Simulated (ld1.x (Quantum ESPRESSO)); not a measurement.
**Pseudopotential generation for Cu (Z = 29): TM, LDA (PZ), non-relativistic.**

Input for ld1.x (Quantum ESPRESSO) 7.5:

```
&input
   title='Cu', zed=29., rel=0, dft='PZ', iswitch=3,
   config='[Ar] 3d10 4s1 4p0',
   nld=3, rlderiv=1.40, eminld=-10.0, emaxld=5.0, deld=0.04
 /
 &inputp
   pseudotype=2, tm=.true., lloc=2,
   nlcc=.true., rcore=0.55,
   file_pseudopw='Cu.UPF', file_wfcaegen='ae.wfc', file_wfcncgen='nc.wfc', file_beta='beta', file_chi='chi'
 /
3
3S  1  0   2.00   0.00  0.85  0.85  0.0
3P  2  1   6.00   0.00  0.70  0.70  0.0
3D  3  2  10.00   0.00  1.30  1.30  0.0
 &test
   configts(1)='3s2 3p6 3d10 4s1 4p0'
 /
```

Command:

```bash
ld1.x < Cu.in > Cu.out
```

Output (shortened: banner, matrices, multipoles, cross overlaps and the repeated all-electron block are left out):

```
Program LD1 v.7.5
     --------------------------- All-electron run ----------------------------

     Cu

     atomic number is 29.00
     dft =PZ   lsd =0 sic =0 latt =0  beta=0.20 tr2=1.0E-14
     Exchange-correlation= PZ
                           (   1   1   0   0   0   0   0)
     mesh =1199 r(mesh) = 100.25372 a.u. xmin = -7.00 dx = 0.01250
     1 Ry =  13.60569312 eV

     n l     nl                  e(Ry)          e(Ha)          e(eV)
     1 0     1S 1( 2.00)      -641.5792      -320.7896     -8729.1291
     2 0     2S 1( 2.00)       -76.2837       -38.1418     -1037.8925
     2 1     2P 1( 6.00)       -66.9637       -33.4818      -911.0873
     3 0     3S 1( 2.00)        -8.1147        -4.0574      -110.4064
     3 1     3P 1( 6.00)        -5.2183        -2.6091       -70.9983
     3 2     3D 1(10.00)        -0.4044        -0.2022        -5.5019
     4 0     4S 1( 1.00)        -0.3447        -0.1723        -4.6897
     4 1     4P 1( 0.00)        -0.0584        -0.0292        -0.7950

     final scf error:  1.7E-16 reached in  24 iterations

     Etot =   -3275.539142 Ry,   -1637.769571 Ha,  -44565.980372 eV

     Ekin =    3271.974275 Ry,    1635.987138 Ha,   44517.477897 eV
     Encl =   -7846.628298 Ry,   -3923.314149 Ha, -106758.816677 eV
     Eh   =    1427.815957 Ry,     713.907979 Ha,   19426.425750 eV
     Exc  =    -128.701076 Ry,     -64.350538 Ha,   -1751.067342 eV

     normalization and overlap integrals

     s(1S/1S) =  1.000000  <r> =   0.0530  <r2> =    0.0038  r(max) =   0.0349
     s(2S/2S) =  1.000000  <r> =   0.2391  <r2> =    0.0674  r(max) =   0.2009
     s(2P/2P) =  1.000000  <r> =   0.2080  <r2> =    0.0530  r(max) =   0.1604
     s(3S/3S) =  1.000000  <r> =   0.7238  <r2> =    0.6064  r(max) =   0.6189
     s(3P/3P) =  1.000000  <r> =   0.7549  <r2> =    0.6754  r(max) =   0.6189
     s(3D/3D) =  1.000000  <r> =   1.0396  <r2> =    1.5456  r(max) =   0.5961
     s(4S/4S) =  1.000000  <r> =   2.9532  <r2> =   10.2919  r(max) =   2.2995
     s(4P/4P) =  1.000000  <r> =   4.8959  <r2> =   29.7009  r(max) =   3.5173

     ------------------------ End of All-electron run ------------------------

     --------------------- Generating NC pseudopotential ---------------------

      Generating local pot.: lloc=2, matching radius rcloc =   1.3000

      Computing core charge for nlcc:

       r > 0.55 : true rho core
       r < 0.55 : rho core = a sin(br)/r    a=   4.01  b=   5.06

      Integrated core pseudo-charge :   1.50

      Wfc   3S  rcut= 0.846  Using Troullier-Martins method

      Wfc   3P  rcut= 0.693  Using Troullier-Martins method

     ------------------- End of pseudopotential generation -------------------

     Computing logarithmic derivative in   1.40351

       Warning: n=1, l=0 expected 0 nodes, found 1
       Setting wfc to zero for this iteration
       (This warning will only be printed once per wavefunction)

       Warning: n=2, l=1 expected 0 nodes, found 1
       Setting wfc to zero for this iteration
       (This warning will only be printed once per wavefunction)

     Computing logarithmic derivative in   1.40351
     Computing the partial wave expansion
     R is outside the sphere for l=    0 j= 0.00
     R is outside the sphere for l=    1 j= 0.00
       no projector for channel:   2

     ---------------------- Testing the pseudopotential ----------------------

     Cu

     atomic number is 29.00   valence charge is 19.00
     dft =PZ   lsd =0 sic =0 latt =0  beta=0.20 tr2=1.0E-14
     mesh =1199 r(mesh) = 100.25372 xmin = -7.00 dx = 0.01250

     n l     nl             e AE (Ry)        e PS (Ry)    De AE-PS (Ry)
     1 0     3S   1( 2.00)       -8.11472       -8.11472        0.00000
     2 1     3P   1( 6.00)       -5.21828       -5.21828        0.00000
     3 2     3D   1(10.00)       -0.40438       -0.40438        0.00000
     2 0     4S   1( 1.00)       -0.34469       -0.33458       -0.01011  !
     3 1     4P   1( 0.00)       -0.05843       -0.05389       -0.00454

     eps = 6.8E-15  iter = 34

     Etot =   -3275.539142 Ry,   -1637.769571 Ha,  -44565.980372 eV
     Etotps =  -387.415645 Ry,    -193.707823 Ha,   -5271.058378 eV

     Ekin =     214.969568 Ry,     107.484784 Ha,    2924.809977 eV
     Encl =    -964.750043 Ry,    -482.375022 Ha,  -13126.093028 eV
     Ehrt =     345.387211 Ry,     172.693605 Ha,    4699.232401 eV
     Ecxc =     -38.918736 Ry,     -19.459368 Ha,    -529.516379 eV
     (Ecc =      -1.001303 Ry,      -0.500651 Ha,     -13.623421 eV)
     Epseu=      55.896355 Ry,      27.948177 Ha,     760.508651 eV

     ---------------------- End of pseudopotential test ----------------------
```

ld1.x takes every shell without a wave as core, so the model core holds the 4s electrons as well and exchange and correlation see them twice. This cancels in the reference configuration, but the file is broken for other ones, and its errors say nothing about a proper core correction.

Generation and configuration tests took about 1.5 s on one core of a shared server CPU.

Transferability test of the new file with ld1.x, input:

```
&input
   title='Cu', zed=29., rel=0, dft='PZ', iswitch=2,
   config='[Ar] 3d10 4s1 4p0'
 /
 &test
   file_pseudo='Cu.UPF', nconf=10,
   configts(1)='3s2 3p6 3d10 4s1 4p0',
   configts(2)='3s2 3p6 3d10 4s0 4p0',
   configts(3)='3s2 3p6 3d9 4s0 4p0',
   configts(4)='3s2 3p6 3d8 4s0 4p0',
   configts(5)='3s2 3p6 3d7 4s0 4p0',
   configts(6)='3s2 3p6 3d9 4s1 4p1',
   configts(7)='3s2 3p6 3d10 4s0.5 4p0',
   configts(8)='3s2 3p6 3d9 4s1 4p0',
   configts(9)='3s2 3p6 3d10 4s1 4p0', lsdts(9)=1,
   configts(10)='3s2 3p6 3d9 4s0 4p0', lsdts(10)=1
 /
```

```bash
ld1.x < Cu.test.in > Cu.test.out
```

Pseudopotential blocks of its output, shortened (energy terms left out; the distinct warnings before each block abridged to one line each):

```
     Warning: n=1, l=0 expected 0 nodes, found 1
     Warning: n=2, l=1 expected 0 nodes, found 1
     ---------------------- Testing the pseudopotential ----------------------

     n l     nl             e AE (Ry)        e PS (Ry)    De AE-PS (Ry)
     1 0     3S   1( 2.00)       -8.11472       -8.11472        0.00000
     2 1     3P   1( 6.00)       -5.21828       -5.21828        0.00000
     3 2     3D   1(10.00)       -0.40438       -0.40438        0.00000
     2 0     4S   1( 1.00)       -0.34469       -0.33458       -0.01011  !
     3 1     4P   1( 0.00)       -0.05843       -0.05389       -0.00454

     eps = 1.0E-15  iter = 31

     Etot =   -3275.539142 Ry,   -1637.769571 Ha,  -44565.980372 eV
     Etotps =  -387.415645 Ry,    -193.707823 Ha,   -5271.058381 eV

     ---------------------- End of pseudopotential test ----------------------

          ---------------------- Testing the pseudopotential ----------------------

     n l     nl             e AE (Ry)        e PS (Ry)    De AE-PS (Ry)
     1 0     3S   1( 2.00)       -8.74760       -8.75691        0.00931  !
     2 1     3P   1( 6.00)       -5.85285       -5.86174        0.00889  !
     3 2     3D   1(10.00)       -1.03629       -1.04606        0.00977  !
     2 0     4S   1( 0.00)       -0.87010       -0.88098        0.01088  !
     3 1     4P   1( 0.00)       -0.48103       -0.50396        0.02293  !

     eps = 5.7E-15  iter = 14

     Etot =   -3274.937129 Ry,   -1637.468565 Ha,  -44557.789577 eV
     Etotps =  -386.815394 Ry,    -193.407697 Ha,   -5262.891546 eV
     dEtot_ae =       0.602012 Ry
     dEtot_ps =       0.600251 Ry,   Delta E=       0.001761 Ry

     ---------------------- End of pseudopotential test ----------------------

          ---------------------- Testing the pseudopotential ----------------------

     n l     nl             e AE (Ry)        e PS (Ry)    De AE-PS (Ry)
     1 0     3S   1( 2.00)      -10.00008      -10.01964        0.01956  !
     2 1     3P   1( 6.00)       -7.09639       -7.11524        0.01886  !
     3 2     3D   1( 9.00)       -2.21887       -2.23491        0.01604  !
     2 0     4S   1( 0.00)       -1.62732       -1.65400        0.02668  !
     3 1     4P   1( 0.00)       -1.12223       -1.15502        0.03278  !

     eps = 7.6E-15  iter = 18

     Etot =   -3273.332057 Ry,   -1636.666029 Ha,  -44535.951459 eV
     Etotps =  -385.197362 Ry,    -192.598681 Ha,   -5240.877104 eV
     dEtot_ae =       2.207084 Ry
     dEtot_ps =       2.218283 Ry,   Delta E=      -0.011199 Ry

     ---------------------- End of pseudopotential test ----------------------

          ---------------------- Testing the pseudopotential ----------------------

     n l     nl             e AE (Ry)        e PS (Ry)    De AE-PS (Ry)
     1 0     3S   1( 2.00)      -11.50040      -11.53355        0.03315  !
     2 1     3P   1( 6.00)       -8.58327       -8.61520        0.03194  !
     3 2     3D   1( 8.00)       -3.64289       -3.66291        0.02002  !
     2 0     4S   1( 0.00)       -2.50797       -2.55687        0.04890  !
     3 1     4P   1( 0.00)       -1.90150       -1.93406        0.03256  !

     eps = 8.4E-15  iter = 17

     Etot =   -3270.419276 Ry,   -1635.209638 Ha,  -44496.321049 eV
     Etotps =  -382.266134 Ry,    -191.133067 Ha,   -5200.995716 eV
     dEtot_ae =       5.119866 Ry
     dEtot_ps =       5.149511 Ry,   Delta E=      -0.029645 Ry

     ---------------------- End of pseudopotential test ----------------------

          ---------------------- Testing the pseudopotential ----------------------

     n l     nl             e AE (Ry)        e PS (Ry)    De AE-PS (Ry)
     1 0     3S   1( 2.00)      -13.19575      -13.24097        0.04522  !
     2 1     3P   1( 6.00)      -10.26254      -10.30565        0.04312  !
     3 2     3D   1( 7.00)       -5.26729       -5.28216        0.01487  !
     2 0     4S   1( 0.00)       -3.49309       -3.58115        0.08806  !
     3 1     4P   1( 0.00)       -2.79691       -2.82047        0.02356  !

     eps = 9.0E-15  iter = 16

     Etot =   -3265.979666 Ry,   -1632.989833 Ha,  -44435.917075 eV
     Etotps =  -377.807948 Ry,    -188.903974 Ha,   -5140.338999 eV
     dEtot_ae =       9.559476 Ry
     dEtot_ps =       9.607697 Ry,   Delta E=      -0.048221 Ry

     ---------------------- End of pseudopotential test ----------------------

          ---------------------- Testing the pseudopotential ----------------------

     n l     nl             e AE (Ry)        e PS (Ry)    De AE-PS (Ry)
     1 0     3S   1( 2.00)       -8.66324       -8.67574        0.01250  !
     2 1     3P   1( 6.00)       -5.75884       -5.77127        0.01243  !
     3 2     3D   1( 9.00)       -0.89287       -0.90105        0.00819  !
     2 0     4S   1( 1.00)       -0.52725       -0.51653       -0.01072  !
     3 1     4P   1( 1.00)       -0.16656       -0.15286       -0.01369  !

     eps = 4.2E-15  iter = 26

     Etot =   -3275.011699 Ry,   -1637.505849 Ha,  -44558.804149 eV
     Etotps =  -386.874911 Ry,    -193.437455 Ha,   -5263.701312 eV
     dEtot_ae =       0.527443 Ry
     dEtot_ps =       0.540735 Ry,   Delta E=      -0.013292 Ry

     ---------------------- End of pseudopotential test ----------------------

          ---------------------- Testing the pseudopotential ----------------------

     n l     nl             e AE (Ry)        e PS (Ry)    De AE-PS (Ry)
     1 0     3S   1( 2.00)       -8.41575       -8.41951        0.00377
     2 1     3P   1( 6.00)       -5.52011       -5.52371        0.00360
     3 2     3D   1(10.00)       -0.70554       -0.70953        0.00399
     2 0     4S   1( 0.50)       -0.59925       -0.59652       -0.00274
     3 1     4P   1( 0.00)       -0.25885       -0.26322        0.00437

     eps = 8.4E-15  iter = 21

     Etot =   -3275.304080 Ry,   -1637.652040 Ha,  -44562.782190 eV
     Etotps =  -387.183960 Ry,    -193.591980 Ha,   -5267.906142 eV
     dEtot_ae =       0.235062 Ry
     dEtot_ps =       0.231685 Ry,   Delta E=       0.003377 Ry

     ---------------------- End of pseudopotential test ----------------------

          ---------------------- Testing the pseudopotential ----------------------

     n l     nl             e AE (Ry)        e PS (Ry)    De AE-PS (Ry)
     1 0     3S   1( 2.00)       -9.20474       -9.21403        0.00929  !
     2 1     3P   1( 6.00)       -6.30072       -6.30989        0.00917  !
     3 2     3D   1( 9.00)       -1.43310       -1.43886        0.00576  !
     2 0     4S   1( 1.00)       -1.00491       -1.00113       -0.00378
     3 1     4P   1( 0.00)       -0.57954       -0.57716       -0.00238

     eps = 4.7E-15  iter = 19

     Etot =   -3274.647059 Ry,   -1637.323530 Ha,  -44553.842973 eV
     Etotps =  -386.520211 Ry,    -193.260105 Ha,   -5258.875375 eV
     dEtot_ae =       0.892082 Ry
     dEtot_ps =       0.895434 Ry,   Delta E=      -0.003352 Ry

     ---------------------- End of pseudopotential test ----------------------

          ---------------------- Testing the pseudopotential ----------------------

     n l     nl             e AE (Ry)        e PS (Ry)    De AE-PS (Ry)
     1 0     3S   1( 1.00)       -8.10929       -8.11116        0.00187
     2 1     3P   1( 3.00)       -5.21337       -5.21504        0.00167
     3 2     3D   1( 5.00)       -0.40473       -0.40538        0.00064
     2 0     4S   1( 1.00)       -0.36646       -0.35268       -0.01378  !
     3 1     4P   1( 0.00)       -0.07240       -0.06498       -0.00742  !
     1 0     3S   2( 1.00)       -8.11068       -8.11132        0.00064
     2 1     3P   2( 3.00)       -5.21375       -5.21456        0.00081
     3 2     3D   2( 5.00)       -0.39458       -0.39641        0.00183
     2 0     4S   2( 0.00)       -0.31091       -0.30916       -0.00175
     3 1     4P   2( 0.00)       -0.03575       -0.03843        0.00268

     eps = 5.2E-15  iter = 33

     Etot =   -3275.552608 Ry,   -1637.776304 Ha,  -44566.163597 eV
     Etotps =  -387.426428 Ry,    -193.713214 Ha,   -5271.205086 eV
     dEtot_ae =      -0.013467 Ry
     dEtot_ps =      -0.010783 Ry,   Delta E=      -0.002684 Ry

     ---------------------- End of pseudopotential test ----------------------

          ---------------------- Testing the pseudopotential ----------------------

     n l     nl             e AE (Ry)        e PS (Ry)    De AE-PS (Ry)
     1 0     3S   1( 1.00)      -10.03786      -10.06131        0.02344  !
     2 1     3P   1( 3.00)       -7.13338       -7.15617        0.02279  !
     3 2     3D   1( 5.00)       -2.25283       -2.27082        0.01798  !
     2 0     4S   1( 0.00)       -1.63609       -1.66148        0.02539  !
     3 1     4P   1( 0.00)       -1.12812       -1.15941        0.03129  !
     1 0     3S   2( 1.00)       -9.95802       -9.97331        0.01529  !
     2 1     3P   2( 3.00)       -7.05523       -7.06979        0.01456  !
     3 2     3D   2( 4.00)       -2.18129       -2.19525        0.01395  !
     2 0     4S   2( 0.00)       -1.61766       -1.64577        0.02810  !
     3 1     4P   2( 0.00)       -1.11574       -1.15021        0.03447  !

     eps = 7.2E-15  iter = 21

     Etot =   -3273.349941 Ry,   -1636.674971 Ha,  -44536.194782 eV
     Etotps =  -385.216252 Ry,    -192.608126 Ha,   -5241.134117 eV
     dEtot_ae =       2.189201 Ry
     dEtot_ps =       2.199393 Ry,   Delta E=      -0.010192 Ry

     ---------------------- End of pseudopotential test ----------------------
```
